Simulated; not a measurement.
Isolated molecules relaxed with PBE0-D4/def2-TZVP; ΔE leaves out vibrations. CCSD(T)/CBS is the MP2 limit (def2-TZVPP, def2-QZVPP) plus CCSD(T) − MP2 in def2-TZVPP, frozen cores. Double bonds are as drawn, so ΔE can hold a change between cis and trans. def2 core potentials past Kr. For Se, Sn outer-core shells are correlated without core-valence functions, which leaves a few kJ/mol of doubt a bond. Scalar relativity is left out up to krypton. Each species was taken in one conformer, which may not be the lowest.

Reaction (redistribution): `C/N=C/[SeH]` + `C[CH2][SnH2][F]` → `C/N=C\[Se]C` + `[CH3][SnH2][F]`

| species | CCSD(T)/CBS(def2) energy (Eh) |
| --- | --- |
| `C/N=C/[SeH]` | -2534.48349 |
| `C[CH2][SnH2][F]` | -394.15776 |
| `C/N=C\[Se]C` | -2573.74817 |
| `[CH3][SnH2][F]` | -354.90084 |

Task: Work out ΔE.

Result: ΔE = (-2573.74817) + (-354.90084) − (-2534.48349) − (-394.15776) = -0.00776 Eh = -20.4 kJ/mol.

Largest T1 diagnostic among the species: 0.013.

From PBE to PBE0 (25 % exact exchange), in def2-TZVPP and without D4, ΔE moves by +3.1 kJ/mol. In def2-TZVPP, CCSD(T) changes the Hartree–Fock value by −10.7 kJ/mol (the triples alone add −3.2 kJ/mol) and MP2 changes it by −14.7 kJ/mol.

Wall-clock times of runs on species here (8 to 12 atoms): PBE0-D4/def2-TZVPP single point (4 runs), 1.4 to 2.6 s each; PBE0-D4/def2-TZVP vibrational analysis (2 runs), 89 s to 2.3 min each. They ran on 2 to 4 threads of various AMD EPYC and Arm Neoverse processors (where recorded). Some hosts were shared with other jobs. The program was a development build.
